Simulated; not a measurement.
Kinetic energies: the exact non-interacting value of the Kohn-Sham orbitals and orbital-free approximations, in hartree. Species: Cs [Xe] 6s1; Sr [Kr] 5s2; Cr [Ar] 3d5 4s1. All-electron calculation, non-relativistic Kohn-Sham, PBE, spin-polarised, spherical densities, point nucleus. Program: a radial shooting solver on a logarithmic mesh with Libxc functionals. Every spin shell is full or empty, so the densities are truly spherical. Functionals are evaluated on that one density, not self-consistently.

| functional | Cs | Sr | Cr |
|---|---|---|---|
| exact | 7553.42 | 3131.29 | 1043.36 |
| Thomas-Fermi | 7163.0 | 2950.9 | 973.42 |
| TF + vW/9 | 7501.1 | 3109.3 | 1035.4 |
| LC94 | 7556.9 | 3133.1 | 1043.2 |
| APBEK | 7560.5 | 3135.4 | 1044.3 |
| Perdew 92 | 7501.7 | 3109.6 | 1035.5 |
| Thakkar | 7506.2 | 3116.2 | 1039.4 |
| Pearson | 7484.6 | 3099.3 | 1029.2 |
| LKT | 8948.9 | 3799.4 | 1313.1 |
| PG1 | 8647.5 | 3658.6 | 1258.7 |
| DePristo-Kress | 7543.8 | 3129.3 | 1042.5 |

Time and hardware: 3 timed runs behind this took 0.16 to 0.24 s of wall time each, on one thread of Arm Neoverse V2. The hosts were shared, so the times are rough.
